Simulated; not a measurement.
All-electron atom: the americium ion Am4+ in [Rn] 5f3 7s2 (not the ground configuration).

Method: Dirac Kohn-Sham, LDA (Slater exchange, Perdew-Wang correlation), spin-unpolarised, spherical densities, finite nucleus; open shells fill j = l - 1/2 first; Fermi nuclear charge, rms radius 5.9048 fm; computed with a radial shooting solver on a logarithmic mesh with Libxc functionals.

Energy parts (Ry):
part                        energy
total                  -60954.0138
kinetic                 75852.7071
electron-nucleus      -158070.7043
Hartree                 22244.8965
exchange-correlation     -980.9131

Orbitals (lengths in bohr, moments of r in powers of bohr; r(90%) holds 90 % of the orbital's charge):
| orbital | occ. | eigenvalue (Ry) | r(90%) | <1/r> | <r^4> |
|---|---|---|---|---|---|
| 1s1/2 | 2 | -9190.795 | 0.0242 | 129.7 | 1.656e-07 |
| 2s1/2 | 2 | -1741.567 | 0.0854 | 33.04 | 0.00002208 |
| 2p1/2 | 2 | -1683.975 | 0.0737 | 33.06 | 0.00001246 |
| 2p3/2 | 4 | -1354.031 | 0.0878 | 23.65 | 0.00002485 |
| 3s1/2 | 2 | -447.5704 | 0.207 | 11.98 | 0.0007843 |
| 3p1/2 | 2 | -420.7680 | 0.199 | 11.91 | 0.0006591 |
| 3p3/2 | 4 | -344.1189 | 0.226 | 9.412 | 0.001089 |
| 3d3/2 | 4 | -301.1497 | 0.201 | 9.319 | 0.0006828 |
| 3d5/2 | 6 | -285.8683 | 0.209 | 8.832 | 0.0007869 |
| 4s1/2 | 2 | -119.4300 | 0.436 | 5.145 | 0.01566 |
| 4p1/2 | 2 | -107.1356 | 0.437 | 5.042 | 0.01576 |
| 4p3/2 | 4 | -86.79887 | 0.489 | 4.181 | 0.02480 |
| 4d3/2 | 4 | -67.09621 | 0.495 | 4.007 | 0.02548 |
| 4d5/2 | 6 | -63.39326 | 0.510 | 3.835 | 0.02881 |
| 4f5/2 | 6 | -37.44301 | 0.512 | 3.583 | 0.02892 |
| 4f7/2 | 8 | -36.45041 | 0.519 | 3.518 | 0.03067 |
| 5s1/2 | 2 | -30.34389 | 0.882 | 2.316 | 0.2673 |
| 5p1/2 | 2 | -25.41038 | 0.920 | 2.208 | 0.3138 |
| 5p3/2 | 4 | -20.33435 | 1.03 | 1.887 | 0.4943 |
| 5d3/2 | 4 | -13.02662 | 1.16 | 1.675 | 0.7777 |
| 5d5/2 | 6 | -12.25609 | 1.20 | 1.610 | 0.8850 |
| 5f5/2 | 3 | -4.31006 | 1.70 | 1.177 | 3.577 |
| 5f7/2 | 0 | -4.19491 | 1.73 | 1.155 | 3.851 |
| 6s1/2 | 2 | -7.60470 | 1.85 | 1.024 | 5.222 |
| 6p1/2 | 2 | -6.02451 | 2.03 | 0.9309 | 7.496 |
| 6p3/2 | 4 | -5.01002 | 2.30 | 0.8043 | 12.15 |
| 7s1/2 | 2 | -2.67127 | 3.83 | 0.4703 | 95.22 |

The highest occupied level is 7s1/2 at -36.345 eV. The configuration is held as typed, so some empty levels lie below it. The electron density at the nucleus is 7.849e+06 e/bohr^3.

Run time: the calculation behind this took 0.14 s of wall time on one thread (processor not recorded).
